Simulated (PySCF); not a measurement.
Cartesian coordinates (Å):
```xyz
10

Si    -1.5607     0.1012    -0.0571
C      0.3110     0.1968    -0.0143
Si     1.1587     1.8853    -0.1782
C      1.0347    -0.9277     0.1369
H     -2.0714     0.6382    -1.3414
H     -2.0068    -1.3061     0.0950
H     -2.1399     0.9172     1.0371
H      2.5726     1.3154    -0.0820
H      0.5811    -1.9132     0.2392
H      2.1208    -0.9071     0.1649
```
Charge 0, multiplicity 1.

Q: What is the computed HOMO–LUMO gap, LUMO and dipole moment (B3LYP-D3(BJ)/def2-TZVP (PySCF))?

A: 
The HOMO–LUMO gap is 3.14 eV and the LUMO is -3.09 eV. The dipole moment is 0.329 e·Å.
